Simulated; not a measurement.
## Abstraction of F: CF4 + SiF3 → CF3 + SiF4

Species: CF4 (tetrafluoromethane) `FC(F)(F)F`, singlet; SiF3 (trifluorosilyl) `F[Si](F)F`, doublet; CF3 (trifluoromethyl radical) `F[C](F)F`, doublet; SiF4 (silicon tetrafluoride) `F[Si](F)(F)F`, singlet. A radical takes F: the energy is the difference in strength between the C–F bond broken and the Si–F bond made.

Shapes, held fixed at every level: PBE0-D4/def2-TZVP. Programs: an electronic-structure code. The zero-point and thermal change to 298 K, harmonic and unscaled (PBE0-D4/def2-TZVP), is -1.2 kJ/mol.

| level | kind | ΔH(298 K) (kJ/mol) | less CCSD(T)/CBS estimate | core time (sum over the molecules) |
| --- | --- | --- | --- | --- |
| MP2/def2-SVP | perturbation theory | -106.4 | +42.2 | – |
| HF/def2-SVP | Hartree–Fock | -123.5 | +25.1 | – |
| PBE-D4/def2-TZVPP | GGA | -123.3 | +25.3 | 14 s |
| wB97M-V/def2-TZVPP | range-separated hybrid | -138.4 | +10.2 | 57 s |
| wB97X-V/def2-TZVPP | range-separated hybrid | -138.4 | +10.2 | 41 s |
| B2PLYP/def2-TZVPP | double hybrid | -146.7 | +1.9 | 31 s |
| CCSD(T)/CBS estimate | coupled cluster or CI | -148.6 | 0.0 | 6.4 min |

The highest level, CCSD(T)/CBS estimate, gives ΔH(298 K) = -148.6 kJ/mol; the levels span -148.6 to -106.4. The column of differences is taken from that level and isn't an error. No measured value is set beside it here. Open shells run unrestricted. The CBS estimate extrapolates MP2 from def2-TZVPP and def2-QZVPP and adds CCSD(T) − MP2 in the triple-zeta set, cores frozen. Core time is wall time times threads, on shared x86 and Arm servers, and rough.

Cost: 24 of the runs behind this (inputs of 4 to 5 atoms) took 0.85 to 24 s of wall time each (median 2.8 s), on 2 to 4 threads of Arm Neoverse V1 or Arm Neoverse V2 (where recorded). For example: PBE-D4/def2-TZVPP single point (4 runs), 0.85 to 1.6 s each; PBE0-D4/def2-TZVP vibrational analysis (4 runs), 20 to 24 s each. This isn't a like-for-like benchmark. Some hosts were shared, and the program was a development build.
